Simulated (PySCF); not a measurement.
**Rn⁺ (radon, charge +1) across methods**

[Xe] 4f14 5d10 6s2 6p4 6d1, one real determinant (an excited configuration). Calculation: PySCF 2.14, in aug-cc-pwCVTZ-DK3 (11s10p8d5f1g, 125 functions); scalar relativity by spin-free X2C-1e.

```tsv
method	E (hartree)	mean ε 6p α (eV)	mean ε 6p β (eV)	mean ε 6d α (eV)	Σ⟨r²⟩ (bohr²)	⟨S²⟩
PBE	-23559.17	-18.665	-17.267	-5.947	72.29	3.753
PBE0	-23558.77	-20.109	-18.506	-6.588	72.14	3.754
LDA	-23545.12	-18.826	-17.512	-5.897	72.36	3.752
UHF	-23552.38332	-23.571	-21.204	-8.121	72.75	3.761
```

Task: Estimate the same row for r2SCAN.

Result: E (hartree) = -23558.94; mean ε 6p α (eV) = -19.190; mean ε 6p β (eV) = -17.585; mean ε 6d α (eV) = -5.988; Σ⟨r²⟩ (bohr²) = 72.26; ⟨S²⟩ = 3.756.

⟨L²⟩ = 8.02 against 12 for a pure F term, so this real determinant mixes terms. Spin-orbit coupling is strong in this species (close to jj coupling), so the high-spin LS determinant is a model state, not a physical level. The outer electron is Rydberg-like, and this basis confines it to a smaller radius and binds it less than a complete one would.
